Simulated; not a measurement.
**Two structures, one formula**

Two relaxed structures of C$_{2}$H$_{4}$OSi, closed shell (PBE0-D4/def2-TZVP; forces vanish, vibrations not checked).

A:

```
8
angstrom
O 1.7236 1.7796 -0.4432
C 0.7466 1.0670 -0.4980
C 0.4708 -0.0287 0.4108
Si -0.9410 -0.9901 0.2611
H -0.0181 1.2335 -1.2888
H 1.2066 -0.2062 1.1896
H -1.2506 -2.1119 1.1692
H -1.9379 -0.7432 -0.8006
```

B:

```
8
angstrom
O 1.3102 0.6364 -1.2329
C 1.0959 0.3435 -0.1402
C 0.8192 -0.0360 1.0930
Si -0.1683 -1.5836 1.1723
H -1.7337 0.8445 -1.4889
H 1.1492 0.5479 1.9416
H -0.2044 -1.7538 -0.3454
H -2.1700 0.9797 -0.8983
```

Basis: def2-TZVPP; cores frozen in the correlated methods. B3LYP uses VWN-RPA correlation.

Q: Which structure is lower at CCSD(T), and by how much? (An estimate is asked for; the value comes from the calculation.)

A: Computed: A, by 85.3 kJ/mol (electronic energy, against the other). By their contacts, A is C₂H₄OSi (O=CC=[SiH2]) and B is a complex of C₂H₂OSi ([O][C][CH][SiH]) + H₂.

All methods give the same order:

| method | E(B) − E(A) (kJ/mol) |
| --- | --- |
| PBE-D4 | 75.5 |
| r2SCAN-D4 | 83.9 |
| PBE0-D4 | 89.0 |
| B3LYP-D4 | 77.8 |
| wB97M-V | 75.9 |
| HF | 82.9 |
| MP2 | 86.8 |
| CCSD | 88.1 |
| CCSD(T) | 85.3 |

T1 diagnostic: at most 0.019. The restricted Hartree–Fock reference is unstable towards an unrestricted one at one or more of these structures.

Labels in which every atom is bracketed show which atoms are joined, not bond orders.

For scale, one of the runs: CCSD(T)/def2-TZVPP, 191 basis functions, launched by `dft run in.yaml --threads 2 --pin off --events-out ev --progress --plain --max-ram 4352MiB`. Time: 54 s of wall clock on 2 CPU threads of an Arm Neoverse V1; the host was shared. Peak host memory: 2.1 GiB.
